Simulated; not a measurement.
Sg2+, configuration [Hg] 5f14 6p5.5 6d3 7s1 7d0.5 (fractional occupations, a model configuration). Method: Dirac Kohn-Sham, B86b exchange with PBE correlation, spin-unpolarised, spherical densities, finite nucleus; open shells fill j = l - 1/2 first; Fermi nuclear charge, rms radius 5.97 fm (estimated from 0.836 A^(1/3) + 0.57 fm); computed with a radial shooting solver on a logarithmic mesh with Libxc functionals.

Unscreened Slater integrals over Kohn-Sham orbitals (eV). Large and small components are both included. Empty in this configuration: 6d5/2.

F0(7d3/2,7d3/2): 4.5636
F2(7d3/2,7d3/2): 2.4948
F0(7d3/2,7s1/2): 5.5661
G2(7d3/2,7s1/2): 0.54139
F0(7d3/2,6d3/2): 5.7790
F2(7d3/2,6d3/2): 1.3885
G0(7d3/2,6d3/2): 0.32082
G2(7d3/2,6d3/2): 0.42477
F0(7d3/2,5f7/2): 6.1232
F2(7d3/2,5f7/2): 0.67444
G3(7d3/2,5f7/2): 0.19232
G5(7d3/2,5f7/2): 0.15511
F0(7d3/2,6d5/2): 5.7420
F2(7d3/2,6d5/2): 1.4580
G2(7d3/2,6d5/2): 0.42955
G4(7d3/2,6d5/2): 0.36082
F0(7s1/2,7s1/2): 9.3745
F0(7s1/2,6d3/2): 10.475
G2(7s1/2,6d3/2): 3.6688
F0(7s1/2,5f7/2): 11.861
G3(7s1/2,5f7/2): 0.61268
F0(7s1/2,6d5/2): 10.298
G2(7s1/2,6d5/2): 4.0108
F0(6d3/2,6d3/2): 12.655
F2(6d3/2,6d3/2): 6.7502
F0(6d3/2,5f7/2): 15.728
F2(6d3/2,5f7/2): 4.8958
G3(6d3/2,5f7/2): 1.7781
G5(6d3/2,5f7/2): 1.3820
F0(6d3/2,6d5/2): 12.289
F2(6d3/2,6d5/2): 6.5372
G2(6d3/2,6d5/2): 6.5122
G4(6d3/2,6d5/2): 4.3491
F0(5f7/2,5f7/2): 28.249
F2(5f7/2,5f7/2): 14.210
F4(5f7/2,5f7/2): 9.3772
F6(5f7/2,5f7/2): 6.9275
F0(5f7/2,6d5/2): 14.959
F2(5f7/2,6d5/2): 4.3826
F4(5f7/2,6d5/2): 2.1837
G1(5f7/2,6d5/2): 1.7667
G3(5f7/2,6d5/2): 1.4785
G5(5f7/2,6d5/2): 1.1595
F0(6d5/2,6d5/2): 11.958
F2(6d5/2,6d5/2): 6.3795
F4(6d5/2,6d5/2): 4.2572

Time and hardware: the calculation behind this took 0.27 s on one thread (processor not recorded).
